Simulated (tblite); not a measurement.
C8H14N2.
Atom-mapped SMILES: `[CH2:1]=[CH:2]/[CH:3]=[N:4]/[N:5]([CH2:6][CH3:7])[CH:8]1[CH2:9][CH2:10]1` (hydrogens: H11, H12 on C1; H13 on C2; H14 on C3; H15, H16 on C6; H17, H18, H19 on C7; H20 on C8; H21, H22 on C9; H23, H24 on C10)

Computed geometry: GFN2-xTB, gas phase.

List the bond lengths, angles and torsions at this level.

| bond | length (pm) |
| --- | --- |
| C1=C2 | 133.2 |
| C2–C3 | 143.7 |
| C3=N4 | 128.0 |
| N4–N5 | 132.2 |
| N5–C6 | 144.8 |
| C6–C7 | 152.8 |
| N5–C8 | 142.7 |
| C8–C9, C8–C10 | 150.2 |
| C9–C10 | 149.7 |
| C1–H11 | 107.8 |
| C1–H12 | 107.6 |
| C2–H13 | 108.1 |
| C3–H14 | 109.2 |
| C6–H15, C6–H16 | 109.3 |
| C7–H17, C7–H18, C7–H19 | 108.7 |
| C8–H20 | 109.1 |
| C9–H21, C10–H24 | 107.9 |
| C9–H22, C10–H23 | 107.9 |

Bonds in one row agree within 1 pm and their mean is given. A selection of angles:
| angle | degrees |
| --- | --- |
| C2–C1–H11 | 121.5 |
| C2–C1–H12 | 122.1 |
| H11–C1–H12 | 116.4 |
| C1–C2–C3 | 123.9 |
| C1–C2–H13 | 120.9 |
| C3–C2–H13 | 115.2 |
| C2–C3–N4 | 118.8 |
| C2–C3–H14 | 117.4 |
| N4–C3–H14 | 123.9 |
| C3–N4–N5 | 123.9 |
| N4–N5–C6 | 114.8 |
| N4–N5–C8 | 123.5 |
| C6–N5–C8 | 120.9 |
| N5–C6–C7 | 111.8 |
| N5–C6–H15 | 108.5 |
| C7–C6–H15 | 110.6 |
| C7–C6–H16 | 108.9 |
| H15–C6–H16 | 108.8 |
| C6–C7–H17 | 111.0 |
| C6–C7–H18 | 109.4 |
| H17–C7–H18 | 108.5 |
| H17–C7–H19 | 108.7 |
| N5–C8–C9 | 119.9 |
| N5–C8–H20 | 113.7 |
| C9–C8–C10 | 59.8 |
| C9–C8–H20 | 117.1 |
| C8–C9–C10 | 60.4 |
| C8–C9–H21 | 117.8 |
| C8–C9–H22 | 118.4 |
| C10–C9–H21 | 118.7 |
| C10–C9–H22 | 117.9 |
| H21–C9–H22 | 113.7 |

Torsions: C1–C2–C3–N4 180° (antiperiplanar); C2–C3–N4–N5 -179° (antiperiplanar); C3–N4–N5–C6 -175° (antiperiplanar); N4–N5–C6–C7 -81° (synclinal); N4–N5–C8–C9 147° (anticlinal); N5–C8–C9–C10 -109° (anticlinal); N5–C8–C10–C9 109° (anticlinal). The mirror-image conformer, all signs reversed, is as good.

N5 (nitrogen bonded to 2 C and N) is almost planar (angles 123.5°, 120.9° and 114.8°, sum 359.1°, 0.08 Å off the plane of its three neighbours). N4 (C=N nitrogen) is bent (angle 123.9°). The 3 C–N bonds span 1.280 Å (C3=N4, drawn double) to 1.448 Å (N5–C6, drawn single), a spread of 0.168 Å. Of the pairs four or more bonds apart, C8···H14 is among the closest relative to their van der Waals radii: 2.57 Å, 89 % of the sum of Bondi's values. The C–C distances run from 1.332 Å (C1=C2, drawn double) to 1.528 Å (C6–C7, drawn single), a spread of 0.196 Å. The 3-membered ring C8–C9–C10 has internal angles of 59.8° to 60.4°.

Point group: C1 (no symmetry element, even within 0.4 Å). Its GFN2-xTB frequencies are all real (lowest 42 cm⁻¹). The numbers are those of one conformer. 3 starts were optimised and ended at 0.00, 0.01 and 1.42 kcal/mol (GFN2-xTB); the lowest of these is shown.

Wall times with 24 atoms in the input: GFN2-xTB harmonic vibrations run, 1.1 s; GFN2-xTB geometry optimisation, 1.8 s. They ran on one thread of Arm Neoverse V1. The times give a sense of scale, and aren't a controlled comparison. The hosts were shared with other jobs, which can slow a run.
